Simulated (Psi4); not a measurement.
The aim was a calculation of CH₃O₂ (SMILES O=C[OH2+]), charge +1, singlet, geometry from GFN2-xTB with CCSD/STO-3G (Psi4).

Psi4 was given this input:
```
memory 2 GB

molecule {
1 1
  O    -0.99670430   -0.48679131   -0.02050171
  C     0.16260915    0.52937802   -0.00703074
  O     1.22437017    0.11575511    0.11238354
  H    -0.70362568   -1.42889272   -0.05203392
  H    -0.30185128    1.51257374   -0.07705403
  H    -1.79150481   -0.29165963   -0.56378237
}

set basis sto-3g
set scf_type dff

energy('ccsd')
print_variables()
```

What the program printed (banner, timings and long lists left out):

```
Traceback (most recent call last):
  File "psi4", line 375, in <module>
  File "<string>", line 26, in <module>

RuntimeError:
Fatal Error: DFF is not a valid choice
The most recent 5 function calls were:

psi::PsiException::PsiException(std::__cxx11::basic_string<char, std::char_traits<char>, std::allocator<char> >, char const*, int)
psi::Data::assign(std::__cxx11::basic_string<char, std::char_traits<char>, std::allocator<char> >)
psi::Options::set_global_str(std::__cxx11::basic_string<char, std::char_traits<char>, std::allocator<char> > const&, std::__cxx11::basic_string<char, std::char_traits<char>, std::allocator<char> > const&)

Printing out the relevant lines from the Psithon --> Python processed input file:
      H    -0.30185128    1.51257374   -0.07705403
      H    -1.79150481   -0.29165963   -0.56378237
    """)
    core.IO.set_default_namespace("")
    core.set_global_option("BASIS", "sto-3g")
--> core.set_global_option("SCF_TYPE", "dff")
    energy('ccsd')
    print_variables()

!----------------------------------------------------------------------------------!
!                                                                                  !
! Fatal Error: DFF is not a valid choice                                           !
! The most recent 5 function calls were:                                           !
! psi::PsiException::PsiException(std::__cxx11::basic_string<char,                 !
!     std::char_traits<char>, std::allocator<char> >, char const*, int)            !
! psi::Data::assign(std::__cxx11::basic_string<char, std::char_traits<char>,       !
!     std::allocator<char> >)                                                      !
! psi::Options::set_global_str(std::__cxx11::basic_string<char,                    !
!     std::char_traits<char>, std::allocator<char> > const&,                       !
!     std::__cxx11::basic_string<char, std::char_traits<char>,                     !
!     std::allocator<char> > const&)                                               !
!                                                                                  !
!----------------------------------------------------------------------------------!
```

### Question
Find the mistake and give the fix.

### Answer
scf_type has a value that isn't offered. The program stops before any SCF cycle: `Fatal Error: DFF is not a valid choice`. Mend: df, pk, direct or cd, or the default.
```diff
 set basis sto-3g
-set scf_type dff
```
The mended run converges to -186.76670 Eh.
